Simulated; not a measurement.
Isolated molecules relaxed with PBE0-D4/def2-TZVP; ΔE leaves out vibrations. CCSD(T)/CBS adds triple-zeta CCSD(T) − MP2 to the extrapolated MP2 energy (def2 sets, frozen cores). This one scheme is used for every species. Functionals use def2-TZVPP. B3LYP here is the variant with VWN-RPA as its local correlation; programs differ in this. For Br outer-core shells are correlated without core-valence functions, which leaves a few kJ/mol of doubt a bond. Scalar relativity is left out up to krypton. One conformer a species, not always the lowest.

`N[SiH](Br)CO` → `N[Si]Br` + CH₃OH  (silylene formation by 1,1-elimination)

`N[SiH](Br)CO`:

Z-matrix (Å, degrees):
```
Si
Br 1 2.263
C 1 1.879 2 103.3
N 1 1.699 2 114.0 3 117.6
H 1 1.480 2 105.3 3 -122.2
O 3 1.421 1 110.3 2 58.9
H 3 1.094 1 109.1 2 175.7
H 3 1.098 1 111.4 2 -66.2
H 4 1.009 1 118.2 2 -74.2
H 4 1.007 1 121.1 2 69.3
H 6 0.964 3 107.6 1 -59.3
```

`N[Si]Br`:

Cartesian coordinates in Å:
```
N 0.376 0.388 0.418
Si -0.621 -0.987 0.470
Br -1.169 -1.075 -1.741
H 0.597 0.934 -0.402
H 0.817 0.740 1.255
```

CH₃OH:

```xyz
6

C    -0.008    0.147   -0.324
O    -0.486   -0.589    0.778
H    -0.790    0.130   -1.084
H     0.898   -0.292   -0.760
H     0.197    1.194   -0.070
H     0.188   -0.590    1.460
```

Question: Is it downhill or uphill in electronic energy at CCSD(T)/CBS, and by how much? (Best estimate.)

Answer: The calculation gave: Uphill: ΔE = +28.5 kcal/mol.

Question: What do these levels give: PBE0-D4, B3LYP-D4, B3LYP, MP2/def2-TZVPP, SCS-MP2/def2-TZVPP, MP2/def2-QZVPP? (Estimate.)

Answer: Computed: PBE0-D4 29.9, B3LYP-D4 25.8, B3LYP 21.6, MP2/def2-TZVPP 30.6, SCS-MP2/def2-TZVPP 28.1, MP2/def2-QZVPP 31.2 kcal/mol.

Largest T1 diagnostic among the species: 0.011.

From PBE to PBE0 (25 % exact exchange), in def2-TZVPP and without D4, ΔE moves by +3.4 kcal/mol. In def2-TZVPP, CCSD(T) changes the Hartree–Fock value by +3.2 kcal/mol (the triples alone add +0.4 kcal/mol) and MP2 changes it by +6.4 kcal/mol.

Wall-clock times of runs on species here (5 to 11 atoms): PBE0-D4/def2-TZVPP single point (3 runs), 1.2 to 6.5 s each on 2 to 4 threads; MP2/def2-QZVPP single point (2 runs), 4.4 to 6 s each on 2 to 4 threads, plus one NVIDIA H100 GPU for one of the runs; PBE0-D4/def2-TZVP relaxation (3 runs), 6 to 16 s each on 2 to 4 threads, plus one NVIDIA H100 GPU for one of the runs; CCSD(T)/def2-QZVPP single point, 87 s on 2 threads. They ran on AMD EPYC 7R13 or Arm Neoverse V1 (where recorded). Some hosts and some GPUs were shared with other jobs. The program was a development build.
